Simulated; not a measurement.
Program: an electronic-structure code. Geometries: PBE0-D4/def2-TZVP. ΔE: electronic, gas phase. CCSD(T)/CBS adds triple-zeta CCSD(T) − MP2 to the extrapolated MP2 energy (def2 sets, frozen cores). DFT in def2-TZVPP. def2 core potentials past Kr. For Br, Mo outer-core shells are correlated without core-valence functions, which leaves a few kJ/mol of doubt a bond. Scalar relativity is left out up to krypton. One conformer a species, not always the lowest.

Consider the formal exchange of groups at a Mo–Cl bond: `[O]=[Mo](=[O])([Cl])[Cl]` + `OC(Cl)Br` → `[O]=[Mo](=[O])([OH])[Cl]` + `ClC(Cl)Br`.

Problem. Is it downhill or uphill in electronic energy at CCSD(T)/CBS, and by how much? (Estimate.)

Solution. The calculation gave: Uphill: ΔE = +51.4 kJ/mol.

Problem. What do these levels give: BHLYP-D4, ωB97X-V, BLYP, BHLYP, LC-ωPBE, HF/CBS(def2)? (An estimate is asked.)

Solution. The calculation gave: BHLYP-D4 56.6, ωB97X-V 48.7, BLYP 52.9, BHLYP 57.0, LC-ωPBE 45.7, HF/CBS(def2) 59.8 kJ/mol.

Problem. What do rigid-rotor, harmonic-oscillator terms from PBE0-D4/def2-TZVP frequencies (298.15 K, 1 bar) make of the CCSD(T)/CBS value? (An estimate is asked.)

Solution. The program gave: ΔZPE = -5.9 kJ/mol, ΔH = +46.0 kJ/mol, ΔS = 8 J/(mol·K), ΔG = +43.6 kJ/mol.

Largest T1 diagnostic among the species: 0.024, so the coupled-cluster value is less sure than usual.

Leaving LDA and LC-ωPBE aside and taking each functional with its dispersion term where it has one, the values, not all of them listed here, spread over 12.3 kJ/mol, from ωB97X-V to PBE-QIDH. From BLYP to BHLYP (50 % exact exchange), in def2-TZVPP and without D4, ΔE moves by +4.1 kJ/mol. At CCSD(T), def2-SVP lies +14.8 kJ/mol from the extrapolated value and def2-TZVPP +2.4 kJ/mol.

Wall times of runs on species here (5 to 6 atoms): LC-wPBE/def2-TZVPP single point (3 runs), 1.7 to 2.8 s each; PBE0-D4/def2-TZVPP single point (4 runs), 2.2 to 3.8 s each; CCSD(T)/def2-SVP single point (4 runs), 1.5 to 7 s each; wB97X-V/def2-TZVPP single point (4 runs), 4.9 to 8 s each; PBE0-D4/def2-TZVP vibrational analysis (4 runs), 32 s to 1.7 min each; CCSD(T)/def2-TZVPP single point (4 runs), 15 s to 2.3 min each. They ran on 2 to 4 threads of various Arm Neoverse and Intel Xeon processors. The hosts were shared, and the program was a development build.
